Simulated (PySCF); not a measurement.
These 2 structures share the formula C3H2O2. Theory: PBE0-D3(BJ)/def2-TZVP geometry optimisation, gas phase in PySCF 2.14.0. Energies are electronic, without zero-point or thermal terms, for one conformer each. No frequencies were run at this level. Point groups hold within 0.08 Å.

Task: Order them by energy at this level, lowest first, and give relative energies in kJ/mol.
A. `[CH:1]#[C:2][C:3](=[O:4])[OH:5]` with C2–C3–O5–H 180°
B. `[O:1]=[c:2]1[cH:3][c:4]1[OH:5]` with C3–C4–O5–H 180°

Result: A (0.0), B (51.9).

As drawn, the higher has a three-membered ring, which the lower lacks.

```csv
SMILES,E (Eh),E rel (kJ/mol),dipole (D),point group,"A, B, C (MHz)"
C#CC(=O)O,-265.71623,0.0,1.68,Cs,"12237, 4175, 3113"
O=c1cc1O,-265.69647,51.9,3.42,Cs,"15086, 4043, 3189"
```

***

Isomers of CH3Cl3Ge. Computed, not measured: PBE0-D3(BJ)/def2-SVP geometry optimisation, gas phase (PySCF). One conformer each; no zero-point energy, no entropy. No frequencies were run at this level. Point groups hold within 0.08 Å.

Task: Rank from lowest to highest electronic energy at this level (kJ/mol).
A. GeMeCl3, `[Cl][Ge]([Cl])([CH3])[Cl]`
B. `Cl[C](Cl)(Cl)[GeH3]`

Result: A (0.0), B (462.9).

```csv
SMILES,E (Eh),E rel (kJ/mol),dipole (D),point group,"A, B, C (MHz)"
[CH3][Ge]([Cl])([Cl])[Cl],-3496.18631,0.0,2.79,near C3v,"1577, 1574, 1204"
Cl[C](Cl)(Cl)[GeH3],-3496.01000,462.9,1.50,C3v,"1669, 1112, 1112"
```

Wall time of the runs: PBE0-D3(BJ)/def2-SVP geometry optimisation (2 runs, 8 atoms), 25 to 93 s each; PBE0-D3(BJ)/def2-TZVP geometry optimisation (2 runs, 7 atoms), 42 s to 1.9 min each. They ran on one thread of various AMD EPYC and Arm Neoverse processors (where recorded). Each time covers all that its run computed. Some hosts were shared, so the times are rough.
